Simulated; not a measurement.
Correlation energies from several functionals, in hartree. Species: Br2+ [Ar] 3d10 4s2 4p3; Zn [Ar] 3d10 4s2. Calculated with a radial shooting solver on a logarithmic mesh with Libxc functionals: non-relativistic Kohn-Sham, PBE, spin-polarised, spherical densities, point nucleus. Every spin shell is full or empty, so the densities are truly spherical. Functionals are evaluated on that one density, not self-consistently.

| functional | Br2+ | Zn |
|---|---|---|
| PW92 | -3.0374 | -2.6529 |
| VWN5 | -3.0520 | -2.6653 |
| PZ | -3.0315 | -2.6488 |
| Wigner | -1.6903 | -1.5846 |
| Chachiyo | -2.9919 | -2.6119 |
| PBE | -1.6090 | -1.4010 |
| PBEsol | -1.8425 | -1.6077 |
| P86 | -1.8308 | -1.5954 |
| OP (B88) | -1.5432 | -1.3753 |
| revTPSS | -1.6358 | -1.4296 |
| SCAN | -1.6145 | -1.4250 |
| r2SCAN | -1.6274 | -1.4339 |
| B95 | -1.9432 | -1.6757 |

Run times: of two timed runs behind this, the shorter took 0.16 s of wall time and the longer 0.17 s, on one thread (processor not recorded).
